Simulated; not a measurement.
Pu III, configuration [Rn] 5f6 (the NIST ground configuration).

All-electron calculation, scalar-relativistic Kohn-Sham, BLYP, spin-polarised, spherical densities, finite nucleus; open shells are filled with parallel spins first (spin-orbit coupling, left out, can overturn this in heavy ions); Fermi nuclear charge, rms radius 5.8948 fm. Program: a radial shooting solver on a logarithmic mesh with Libxc functionals.

Energy parts (eV):
part                       energy
total                  -804094.84
kinetic                 952931.87
electron-nucleus      -2041040.96
Hartree                 297394.95
exchange-correlation    -13380.70

Orbitals (lengths in bohr, moments of r in powers of bohr; r(90%) holds 90 % of the orbital's charge):
orbital  occ.  eigenvalue (eV)  r(90%)   <1/r>      <r^2>
1s down     1        -122197.0  0.0245   127.4  0.0002464
1s up       1        -122197.0  0.0245   127.4  0.0002464
2s up       1        -23048.96  0.0868   30.06   0.003669
2s down     1        -23048.95  0.0868   30.06   0.003669
2p up       3        -19020.30  0.0851   24.83   0.003316
2p down     3        -19020.28  0.0851   24.83   0.003316
3s up       1        -5868.534   0.210   11.06    0.02350
3s down     1        -5867.961   0.210   11.06    0.02350
3p up       3        -4755.451   0.221   9.598    0.02540
3p down     3        -4754.853   0.221   9.598    0.02539
3d up       5        -3817.708   0.208   8.882    0.02118
3d down     5        -3817.242   0.208   8.883    0.02118
4s up       1        -1521.949   0.442   4.837     0.1080
4s down     1        -1521.571   0.442   4.836     0.1080
4p up       3        -1158.428   0.482   4.234     0.1267
4p down     3        -1158.113   0.482   4.233     0.1267
4d up       5        -802.4416   0.512   3.824     0.1378
4d down     5        -802.0962   0.511   3.824     0.1378
4f up       7        -429.1940   0.526   3.483     0.1354
4f down     7        -428.6427   0.526   3.483     0.1353
5s up       1        -350.0844   0.903   2.195     0.4579
5s down     1        -348.2139   0.900   2.201     0.4558
5p up       3        -236.6575    1.03   1.887     0.5848
5p down     3        -234.1913    1.02   1.894     0.5815
5d up       5        -119.9243    1.23   1.568     0.8111
5d down     5        -116.8852    1.23   1.575     0.8065
6s up       1         -63.1992    2.01  0.9336      2.231
6s down     1         -60.1402    2.03  0.9244      2.272
6p up       3         -36.3875    2.54  0.7349      3.467
6p down     3         -34.0562    2.59  0.7195      3.606
5f up       6         -16.0748    2.24  0.9829      2.332
5f down     0         -13.0905    2.42  0.9521      2.668

The highest occupied level is 5f up at -16.075 eV. For comparison, the ionisation energy in NIST's Atomic Spectra Database is 21.1 eV (semi-empirical). In exact Kohn-Sham theory the highest level is minus the ionisation energy, but local and semilocal functionals leave it too shallow, through self-interaction and a potential that decays too fast; potentials with the right tail come closer. The electron density at the nucleus is 8.029e+06 e/bohr^3 (large components only).

Run time: the run behind this needed 0.49 s (wall time) on one thread (processor not recorded).
